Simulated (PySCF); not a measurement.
Intended: H6PSi2 (SMILES [SiH3][P][SiH3]), doublet, at a GFN2-xTB geometry, B3LYP/6-31G*, IEF-PCM(water) in PySCF.

Input for PySCF:
```python
from pyscf import gto, scf, dft, solvent

mol = gto.M(
    atom='''
Si    1.715417   -0.013107    0.404503
P    -0.010346   -0.326102   -0.964475
Si   -1.707361    0.267032    0.346502
H     2.914521   -0.384097   -0.342563
H     1.801809    1.387874    0.824024
H     1.594028   -0.849224    1.601304
H    -1.776538   -0.591395    1.531629
H    -2.923014    0.116402   -0.449166
H    -1.568398    1.657024    0.787832
''',
    basis='6-31g*',
    charge=0,
    spin=1,
    verbose=4,
)

mf = dft.UKS(mol)
mf.xc = 'b3lyp'
mf = mf.PCM()
mf.with_solvent.method = 'IEFPCM-SMD'
mf.with_solvent.eps = 78.3553
mf.kernel()
```

What the program printed (banner, timings and long lists left out):

```
level_shift factor = 0
DIIS = <class 'pyscf.scf.diis.CDIIS'>
diis_start_cycle = 1
diis_space = 8
diis_damp = 0
SCF conv_tol = 1e-09
SCF conv_tol_grad = None
SCF max_cycles = 50
direct_scf = True
direct_scf_tol = 1e-13
number electrons alpha = 25  beta = 24
XC library pyscf.dft.libxc version 7.1.2
    S. Lehtola, C. Steigemann, M. J. T. Oliveira, and M. A. L. Marques,  SoftwareX 7, 1–5 (2018)
XC functionals = b3lyp
    P. J. Stephens, F. J. Devlin, C. F. Chabalowski, and M. J. Frisch,  J. Phys. Chem. 98, 11623 (1994)
radial grids:
    Treutler-Ahlrichs [JCP 102, 346 (1995); DOI:10.1063/1.469408] (M4) radial grids

becke partition: Becke, JCP 88, 2547 (1988); DOI:10.1063/1.454033
pruning grids: <function nwchem_prune>
grids dens level: 3
symmetrized grids: False
atomic radii adjust function: <function treutler_atomic_radii_adjust>
small_rho_cutoff = 0
******** <class 'pyscf.solvent.pcm.PCM'> (In testing) ********

WARN: PCM is an experimental feature. It is still in testing.
Features and APIs may be changed in the future.

lebedev_order = 29 (302 grids per sphere)
eps = 78.3553
frozen = False
Set gradient conv threshold to 3.16228e-05
tot grids = 116392
Traceback (most recent call last):
  File "input.py", line 26, in <module>
  File "<string>", line 2, in kernel
  File "site-packages/pyscf/scf/hf.py", line 2099, in scf
  File "site-packages/pyscf/scf/hf.py", line 132, in kernel
  File "site-packages/pyscf/solvent/_attach_solvent.py", line 88, in get_veff
  File "site-packages/pyscf/solvent/ddcosmo.py", line 764, in kernel
  File "site-packages/pyscf/solvent/pcm.py", line 470, in _get_vind
  File "site-packages/pyscf/solvent/pcm.py", line 445, in build
RuntimeError: Unknown implicit solvent model: IEFPCM-SMD
```

Problem. What went wrong, and how is it mended?

Solution. The model's name is misspelt. The program stops before any SCF cycle: `RuntimeError: Unknown implicit solvent model: IEFPCM-SMD`. Mend: 'IEF-PCM'.
```diff
 mf = mf.PCM()
-mf.with_solvent.method = 'IEFPCM-SMD'
+mf.with_solvent.method = 'IEF-PCM'
 mf.with_solvent.eps = 78.3553
```
The mended run converges to -923.91145 Eh.
